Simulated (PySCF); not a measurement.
# Correlation energy of Au(3+) (gold, charge +3)

[Xe] 4f14 5d8, high-spin 3F determinant. Computed with PySCF 2.14 in aug-cc-pwCVDZ-PP with ECP60MDF (6s6p5d3f, 70 functions), with a scalar-relativistic core potential. Frozen: 5s2 5p6; 8 electrons correlated.

```json
{"level": "CCSD", "correlation energy (mhartree)": "-176.19"}
{"level": "(T)", "correlation energy (mhartree)": "-2.31"}
{"level": "CCSD(T)", "correlation energy (mhartree)": "-178.50"}
```

Diagnostics: T1 = 0.0012, D1 = 0.0021, largest double amplitude 0.024.

Q: Is a single reference adequate?

A: Yes, within this model without spin-orbit coupling: T1 lies below 0.03 and no double amplitude reaches 0.07.
